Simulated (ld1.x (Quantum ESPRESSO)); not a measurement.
**How hard is this Ac ultrasoft potential?**

| Quantity | Value |
| --- | --- |
| Element | actinium (Ac) |
| Generator | ld1.x (Quantum ESPRESSO) 7.5 |
| Type | ultrasoft |
| Functional | PBE |
| Relativity | fully relativistic |
| Frozen core | [Xe] 4f14 5d10 |
| Valence charge | 11 |
| Reference configuration | 6s2 6p6 6d1 7s2 7p0 |
| Partial waves | 6s (bound): rcut 2.40, rcutus 2.55 bohr; 7s (bound): rcut 2.40, rcutus 2.55 bohr; 6p (bound): rcut 2.70, rcutus 2.90 bohr; 7p (bound, empty): rcut 2.70, rcutus 2.90 bohr; 6d (bound): rcut 3.00, rcutus 3.25 bohr; 6d channel at 1.05 Ry: rcut 3.00, rcutus 3.25 bohr; 5f channel at 0.32 Ry: rcut 3.15, rcutus 3.55 bohr |
| Local potential | all-electron potential smoothed inside 3.50 bohr (lloc = -1) |
| Core correction | a·sin(br)/r model core inside 2.40 bohr |
| Augmentation charge | PSQ, radius 2.50 bohr |

Open shells are filled in proportion to 2j + 1 (rel_dist='average').

The pseudo-atom Hamiltonian at the reference potential is diagonalised in spherical Bessel functions j_l(qr) that vanish at 20 bohr, with q² up to the cutoff. All-electron valence levels (Ry): 6s -2.9654, 7s -0.2902, 6p1/2 -1.8428, 7p1/2 -0.1150, 6p3/2 -1.3502, 7p3/2 -0.0787, 6d3/2 -0.1821, 6d5/2 -0.1544.

Question: How do the lowest levels (Ry) of each channel move with the cutoff, and are there ghosts?

Answer:

| cutoff (Ry) | s #1 | s #2 | s #3 | p1/2 #1 | p1/2 #2 | p1/2 #3 | p3/2 #1 | p3/2 #2 | d3/2 #1 | d5/2 #1 | f5/2 #1 | f7/2 #1 | f7/2 #2 | Σ f·Δε (mRy) |
| --- | --- | --- | --- | --- | --- | --- | --- | --- | --- | --- | --- | --- | --- | --- |
| 8 | -2.9642 | -0.2829 | -0.0004 | -1.8392 | -0.0974 | 0.0458 | -1.3477 | -0.0740 | -0.1814 | -0.1538 | 0.0877 | 0.0875 | 0.1880 | 34.7 |
| 10 | -2.9651 | -0.2873 | -0.0011 | -1.8422 | -0.1030 | 0.0439 | -1.3499 | -0.0763 | -0.1820 | -0.1543 | 0.0875 | 0.0871 | 0.1822 | 9.2 |
| 12 | -2.9651 | -0.2893 | -0.0015 | -1.8424 | -0.1095 | 0.0417 | -1.3500 | -0.0779 | -0.1820 | -0.1543 | 0.0865 | 0.0848 | 0.1387 | 4.2 |
| 18 | -2.9654 | -0.2901 | -0.0017 | -1.8427 | -0.1147 | 0.0400 | -1.3502 | -0.0785 | -0.1821 | -0.1544 | 0.0567 | 0.0580 | 0.0941 | 0.4 |
| 21 | -2.9654 | -0.2901 | -0.0017 | -1.8428 | -0.1147 | 0.0400 | -1.3502 | -0.0785 | -0.1821 | -0.1544 | 0.0560 | 0.0575 | 0.0940 | 0.3 |
| 25 | -2.9654 | -0.2901 | -0.0017 | -1.8428 | -0.1148 | 0.0399 | -1.3502 | -0.0786 | -0.1821 | -0.1544 | 0.0546 | 0.0568 | 0.0939 | 0.2 |
| 400 | -2.9654 | -0.2901 | -0.0017 | -1.8428 | -0.1149 | 0.0399 | -1.3502 | -0.0786 | -0.1821 | -0.1544 | 0.0544 | 0.0566 | 0.0939 | 0.0 |

Result: no extra level below or beside the all-electron valence levels (s, p1/2, p3/2, d3/2, d5/2, f5/2, f7/2 tested); 10 mRy is reached at 10 Ry and 1 mRy at 18 Ry.

Test run stopped at test 1 of 7 (negative rho).

Cost: the calculation behind this took 1.8 s of wall time on one thread (processor not recorded).
